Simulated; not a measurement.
Species: Cd+. Configuration: [Ar] 3d10 4s2 4p5.5 4d10 5s1 5d0.5 (fractional occupations, a model configuration). Method: Dirac Kohn-Sham, LDA (Slater exchange, Perdew-Wang correlation), spin-unpolarised, spherical densities, finite nucleus; open shells fill j = l - 1/2 first; Fermi nuclear charge, rms radius 4.6087 fm; computed with a radial shooting solver on a logarithmic mesh with Libxc functionals.

Spin-orbit splittings of the eigenvalues, e(l+1/2) - e(l-1/2), with zeta = 2 splitting/(2l+1) and mean radii in bohr:

shell  occ.  splitting (eV)  zeta (eV)  <r> j=l-1/2  <r> j=l+1/2
2p        6           192.2      128.1       0.1113       0.1164
3p        6           34.33      22.88       0.3498       0.3609
3d       10           6.983      2.793       0.3328       0.3364
4p      5.5           5.961      3.974       0.9340       0.9649
4d       10          0.7469     0.2988        1.228        1.245
4f        0      0.00002264  6.467e-06        9.908        9.908
5p        0          0.4313     0.2875        3.115        3.225
5d      0.5         0.02163   0.008650        5.908        5.948
6d        0        0.009156   0.003662        12.27        12.34

Time and hardware: the run behind this took 0.14 s of wall time on one thread (processor not recorded).
